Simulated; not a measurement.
The numbers below are computed, except where a source is named.
B I, 5 electrons, occupied as [He] 2s1.75 2p1 3s0.25 (fractional occupations, a model configuration).

Level of theory: scalar-relativistic Kohn-Sham, BLYP, spin-polarised, spherical densities, finite nucleus; open shells are filled with parallel spins first; Fermi nuclear charge, rms radius 2.406 fm (a radial shooting solver on a logarithmic mesh with Libxc functionals).

Energy parts (eV):
total: -668.709
kinetic: 667.010
electron-nucleus: -1539.260
Hartree: 307.257
exchange-correlation: -103.716

Orbitals (lengths in bohr, moments of r in powers of bohr):
orbital,occ.,eigenvalue (eV),<r>
1s up,1,-183.0522,0.3296
1s down,1,-182.6441,0.3292
2s up,1,-11.3233,1.886
2s down,0.75,-9.7545,1.950
2p up,1,-5.3706,2.106
3s up,0.25,-0.8475,8.435

The highest occupied level is 3s up at -0.847 eV. Summed over all electrons, <r^2> = 34.50 bohr^2, which gives a Langevin (diamagnetic) susceptibility term of -27.3 x 10^-6 cm^3/mol. The electron density at the nucleus is 73.38 e/bohr^3 (large components only). Spin moment in Bohr magnetons: 1.5. The density falls to 0.001 e/bohr^3 at r = 3.81 bohr.

Empty levels of this run are not shown, since the potential may be unsettled where no density lies.

Run time: the calculation behind this needed 0.27 s on one thread of Arm Neoverse N1. The host was shared, so the time is rough.
